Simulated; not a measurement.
Relaxation path of [arsine]+ (multiplicity 4; pre-relaxed with PBE0/def2-TZVP). Method: frozen-core CCSD(T)/def2-TZVP, unrestricted.

```xyz
4

As    -1.2265     0.0851     0.5661
H     -0.7114    -1.2841     0.1875
H     -0.4491     1.3487     0.2794
H      2.3871    -0.1499    -1.0329
```
Charge +1, spin multiplicity 4.

Energy above the end point at the optimiser's evaluations (trial steps that it rejected included):

(evaluation, kcal/mol): (1, 0.02); (2, 0.01); (3, 0.01); (4, 0.01); (5, 0.00); (6, 0.00); (7, 0.00); (8, 0.00)

Distances along the way (Å):

```json
[
 {"evaluation": "1", "H3–H4": "3.47", "As1–H4": "3.96"},
 {"evaluation": "2", "H3–H4": "3.47", "As1–H4": "3.96"},
 {"evaluation": "3", "H3–H4": "3.47", "As1–H4": "3.96"},
 {"evaluation": "5", "H3–H4": "3.54", "As1–H4": "4.04"},
 {"evaluation": "6", "H3–H4": "3.62", "As1–H4": "4.12"},
 {"evaluation": "8", "H3–H4": "3.67", "As1–H4": "4.18"}
]
```

Outcome: it ends as separated AsH2 + H (closest contact H3···H4 3.7 Å, total charge +1); shallow minimum of a very loose contact (lowest mode 22 cm⁻¹) (Cs). Which piece holds the charge and spin is not read from the run. Distances between the pieces and their soft modes are only loosely converged. At this level the state lies 92.2 kcal/mol above the end found at multiplicity 2. <S²> of the reference = 3.76.
